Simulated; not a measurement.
A set of 12 reactions (isomerisation), with CCSD(T)/CBS values in kJ/mol:

| reaction | ΔE |
| --- | --- |
| `O=C(S)CO` → `O=COCS` | 6.3 |
| `C=[C](O)[GaH2]` → `C[C](=O)[GaH2]` | -24.7 |
| `O[SiH](O)C#[C][GeH3]` → `O[SiH2]C#[C][GeH2][OH]` | 89.9 |
| `CNC1C[SiH2]1` → `CC(C)[Si]N` | -160.7 |
| `NC(F)[SiH3]` → `N[SiH2]CF` | -83.6 |
| `Oc1cccnc1` → `O=Cc1ccc[nH]1` | 3.8 |
| `C=CC[SiH2]F` → `C[C@@H]1C[Si@@H]1F` | 56.0 |
| `CCOB(O)O` → `COB(O)OC` | 69.1 |
| `CB(S)O[SiH3]` → `BO[SiH2]SC` | 72.5 |
| `C=N[SiH2]N` → `N=C[SiH2]N` | 54.9 |
| `Cl[C]1=[CH][AlH]1` → `[Cl][Al]1[CH]=[CH]1` | -185.0 |
| `CNC1C[SiH2]1` → `CCC(=N)[SiH3]` | -86.7 |

Isolated molecules relaxed with PBE0-D4/def2-TZVP; ΔE leaves out vibrations. CBS: MP2 limit from def2 TZ/QZ plus the TZ coupled-cluster correction, frozen cores. Functionals use def2-TZVPP. B3LYP here is the variant with VWN-RPA as its local correlation; programs differ in this. For Ga, Ge outer-core shells are correlated without core-valence functions, which leaves a few kJ/mol of doubt a bond. Scalar relativity is left out up to krypton. One conformer a species, not always the lowest.

**Question.** Give the mean, mean absolute and largest difference (level minus CCSD(T)/CBS, kJ/mol) for: r2SCAN-D4, B3LYP-D4, ωB97X-V, B2PLYP, PBE, r2SCAN, B3LYP, MP2/def2-TZVPP, HF/def2-QZVPP, MP2/def2-QZVPP, SCS-MP2/def2-QZVPP, HF/CBS(def2), MP2/CBS(def2), CCSD/CBS(def2). (Best estimate.)

**Answer.** The calculation gave: 
```json
{"level": "r2SCAN-D4", "mean": "2.0", "mean absolute": "6.8", "largest": "17.3"}
{"level": "B3LYP-D4", "mean": "-0.2", "mean absolute": "4.1", "largest": "10.0"}
{"level": "ωB97X-V", "mean": "-0.5", "mean absolute": "6.3", "largest": "16.8"}
{"level": "B2PLYP", "mean": "-0.8", "mean absolute": "3.6", "largest": "-8.6"}
{"level": "PBE", "mean": "1.8", "mean absolute": "10.6", "largest": "20.8"}
{"level": "r2SCAN", "mean": "2.0", "mean absolute": "6.9", "largest": "17.9"}
{"level": "B3LYP", "mean": "-0.3", "mean absolute": "4.7", "largest": "-8.8"}
{"level": "MP2/def2-TZVPP", "mean": "0.2", "mean absolute": "3.4", "largest": "-7.1"}
{"level": "HF/def2-QZVPP", "mean": "-3.5", "mean absolute": "10.7", "largest": "27.1"}
{"level": "MP2/def2-QZVPP", "mean": "0.6", "mean absolute": "3.6", "largest": "9.1"}
{"level": "SCS-MP2/def2-QZVPP", "mean": "-1.6", "mean absolute": "3.4", "largest": "-7.4"}
{"level": "HF/CBS(def2)", "mean": "-3.5", "mean absolute": "10.7", "largest": "27.1"}
{"level": "MP2/CBS(def2)", "mean": "1.0", "mean absolute": "4.1", "largest": "10.7"}
{"level": "CCSD/CBS(def2)", "mean": "-0.6", "mean absolute": "1.2", "largest": "-4.0"}
```

The largest T1 diagnostic in the set is 0.017, for `C[C](=O)[GaH2]` (customary mark 0.02).

CCSD(T)/CBS is a level of theory with its own doubt, and the functionals carry their triple-zeta basis error, so these figures describe this set and don't rank the functionals.

Wall times of runs on species here (6 to 14 atoms): PBE0-D4/def2-TZVPP single point (23 runs), 1.7 to 6 s each on 2 to 4 threads, plus one NVIDIA H100 GPU for 4 of the runs; r2SCAN-D4/def2-TZVPP single point (23 runs), 2.4 to 9.5 s each on 2 to 4 threads, plus one NVIDIA H100 GPU for 4 of the runs; PBE0-D4/def2-TZVP relaxation (23 runs), 7.5 s to 1.7 min each on 2 to 4 threads, plus one NVIDIA H100 GPU for 5 of the runs; PBE0-D4/def2-TZVP vibrational analysis (19 runs), 74 s to 4.6 min each on 2 to 4 threads, plus one NVIDIA H100 GPU for 2 of the runs. They ran on various AMD EPYC, Arm Neoverse and Intel Xeon processors (where recorded). Some hosts and some GPUs were shared with other jobs. The program was a development build.
